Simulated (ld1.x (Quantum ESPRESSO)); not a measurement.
# Plane-wave convergence, TM potential for thallium (Tl)

Tl (Z = 81), norm-conserving Troullier–Martins (Kleinman–Bylander form), made with ld1.x (Quantum ESPRESSO) 7.5 (PBE, scalar-relativistic). Core [Xe] 4f14 5d10, reference 6s2 6p1. Waves: 6s (bound): rc 2.05 bohr; 6p (bound): rc 2.00 bohr. Local part: all-electron potential smoothed inside 1.65 bohr (lloc = -1). Core correction: none.

The pseudo-atom Hamiltonian at the reference potential is diagonalised in spherical Bessel functions j_l(qr) that vanish at 20 bohr, with q² up to the cutoff. All-electron valence levels (Ry): 6s -0.7016, 6p -0.1742.

**Question.** How do the lowest levels (Ry) of each channel move with the cutoff, and are there ghosts?

**Answer.**

```csv
cutoff (Ry),s #1,s #2,p #1,p #2,d #1,d #2,f #1,Σ f·Δε (mRy)
8,-0.9839,-0.6901,-0.1706,0.0242,-0.0420,0.0570,0.0972,28.7
10,-2.0603,-0.6921,-0.1733,0.0239,-0.1206,0.0510,0.0972,22.0
12,-3.1414,-0.6927,-0.1748,0.0238,-0.2136,0.0483,0.0972,19.8
15,-4.0846,-0.6945,-0.1757,0.0237,-0.3071,0.0467,0.0972,17.0
18,-5.1221,-0.6983,-0.1759,0.0237,-0.4274,0.0454,0.0972,9.7
21,-5.5682,-0.7004,-0.1763,0.0237,-0.4879,0.0450,0.0972,6.0
25,-5.8572,-0.7016,-0.2754,-0.1727,-0.5322,0.0447,0.0972,3.7
30,-6.0870,-0.7022,-0.4951,-0.1742,-0.5734,0.0444,0.0972,0.9
35,-6.1779,-0.7023,-0.5735,-0.1742,-0.5938,0.0443,0.0972,0.8
40,-6.2087,-0.7023,-0.5916,-0.1743,-0.6027,0.0442,0.0972,0.6
400,-6.2235,-0.7025,-0.6128,-0.1746,-0.6081,0.0442,0.0972,0.0
```

Result: ghost states, extra bound levels that the all-electron valence spectrum of the same l lacks: s at -84.7 eV, p at -8.3 eV, d at -8.3 eV (a true bound ghost makes a file unfit for plane-wave use); 10 mRy is reached at 18 Ry and 1 mRy at 30 Ry.

Time and hardware: the run behind this took 1.4 s of wall time on one thread (processor not recorded).
